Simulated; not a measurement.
O+, 7 electrons, occupied as [He] 2s2 2p3. All-electron calculation, non-relativistic Kohn-Sham, LDA (Slater exchange, Perdew-Wang correlation), spin-polarised, spherical densities, point nucleus; open shells are filled with parallel spins first. Program: a radial shooting solver on a logarithmic mesh with Libxc functionals.

X-ray form factor f0, the Fourier transform of the density (f0(0) = 7):

sin(theta)/lambda (1/angstrom),f0 (electrons)
0.05,6.864
0.1,6.483
0.15,5.925
0.2,5.277
0.25,4.617
0.3,4.002
0.4,3.015
0.5,2.364
0.6,1.966
0.8,1.571
1,1.372
1.25,1.175
1.5,0.989
2,0.667

Time and hardware: the run behind this took 0.05 s (wall time) on one thread (processor not recorded).
